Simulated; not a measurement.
The numbers below are computed, except where a source is named.
Te4+, configuration [Kr] 4d10 5s2. Code: a radial shooting solver on a logarithmic mesh with Libxc functionals. Model: Dirac Kohn-Sham, PBEsol, spin-unpolarised, spherical densities, finite nucleus; Fermi nuclear charge, rms radius 4.7423 fm.

Normalised radial functions P(r) = r R(r) (large component), r in bohr:

r          3d5/2    4p3/2
0.001277  0.0000   0.0013
0.001921  0.0000   0.0028
0.002911  0.0001   0.0062
0.004413  0.0004   0.0134
0.00669   0.0012   0.0286
0.01014   0.0040   0.0591
0.01537   0.0125   0.1165
0.0233    0.0378   0.2130
0.03505   0.1053   0.3434
0.05312   0.2736   0.4590
0.08053   0.6233   0.4111
0.1221    1.1809   0.0317
0.1851    1.7359  -0.5445
0.2805    1.8100  -0.6305
0.4252    1.1886   0.2502
0.6395    0.4286   1.1792
0.9694    0.0645   1.0527
1.469     0.0029   0.3826
2.228     0.0000   0.0521
3.377     0.0000   0.0018
5.119     0.0000   0.0000

3d5/2: eigenvalue -598.83 eV, 0 radial nodes, <r> = 0.298 bohr, 90 % of the charge inside 0.469 bohr. 4p3/2: eigenvalue -154.43 eV, 2 radial nodes at r = 0.125, 0.388 bohr, <r> = 0.829 bohr, 90 % of the charge inside 1.21 bohr.

The calculation behind this needed 0.15 s on one thread (processor not recorded).
